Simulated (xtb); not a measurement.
xtb was given this input:
```
$ xtb mol.xyz --gfn 2 --chrg -1 --opt vtight --json

# file mol.xyz
11

C     -0.02063120     1.27169999     0.14863282
C     -0.02490596    -0.89000596     0.15766659
C     -1.09882776     0.16784917    -0.20894771
C      1.00978291     0.24876579    -0.23821386
H      0.02880567     1.55325917     1.11892570
H      0.01390791    -1.85373104    -0.48878062
H     -0.01380409    -1.17396929     1.11280931
H     -1.99458752     0.19001920     0.39462237
H     -1.33330385     0.23904555    -1.22205886
H      1.99443414     0.14812619     0.40135577
H      1.37646456     0.16100571    -1.25894758
```

Task: Estimate the total energy at the end of the optimisation that GFN2-xTB (xtb) returns for this input.

Result: -12.1937 Eh

Task: Estimate the HOMO-LUMO gap that GFN2-xTB returns for this input.

Result: 8.52 eV
